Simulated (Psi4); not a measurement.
The Psi4 input:
```
memory 2 GB

molecule mol {
0 1
B     0.032124    0.151482    0.964873
F    -0.379998   -0.408553    2.089162
F     0.711520    1.281203    1.126923
O    -0.216177   -0.374255   -0.195920
Si   -0.086620   -0.329064   -1.826712
H     0.661969    0.854443   -2.246215
H    -1.481120   -0.292103   -2.256390
H     0.616937   -1.572660   -2.125197
}

set {
  basis cc-pvdz
  reference rhf
  freeze_core true
}

energy('dlpno-mp2')
print_variables()
```

### Question
What does this run give for the number of basis functions, total energy, nuclear repulsion energy, MP2 correlation energy?

### Answer

| Property | Value |
|---|---|
| number of basis functions | 89 |
| total energy | -590.0540 Eh |
| nuclear repulsion energy | 220.1607 Eh |
| MP2 correlation energy | -0.7268 Eh |
